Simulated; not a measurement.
Results of a calculation; reference values are marked as such.
Species: As4+. Configuration: [Ar] 3d8 4s1 5s2 (not the ground configuration).

Level of theory: scalar-relativistic Kohn-Sham, XLYP, spin-polarised, spherical densities, point nucleus; open shells are filled with parallel spins first (a radial shooting solver on a logarithmic mesh with Libxc functionals).

Energy parts (eV):
part                       energy
total                  -61275.283
kinetic                 62468.857
electron-nucleus      -145186.034
Hartree                 23654.440
exchange-correlation    -2212.546

Orbitals (lengths in bohr, moments of r in powers of bohr):
orbital  occ.  eigenvalue (eV)      <r>
1s up       1        -11819.90  0.04549
1s down     1        -11819.75  0.04549
2s up       1        -1585.193   0.2028
2s down     1        -1583.145   0.2026
2p up       3        -1401.993   0.1772
2p down     3        -1400.425   0.1771
3s up       1        -280.9116   0.5867
3s down     1        -277.5288   0.5877
3p up       3        -223.8113   0.5991
3p down     3        -220.4446   0.6005
3d up       5        -129.8721   0.6163
3d down     3        -126.3724   0.6196
4s up       1         -74.6090    1.507
4s down     0         -72.7539    1.527
5s up       1         -31.3951    3.106
5s down     1         -31.4444    3.106

The highest occupied level is 5s up at -31.395 eV. The configuration is held as typed, so some empty levels lie below it. Spin moment in Bohr magnetons: 3. Summed over all electrons, <r^2> = 31.45 bohr^2, which gives a Langevin (diamagnetic) susceptibility term of -24.9 x 10^-6 cm^3/mol.

Timing: the calculation behind this took 0.15 s on one thread (processor not recorded).
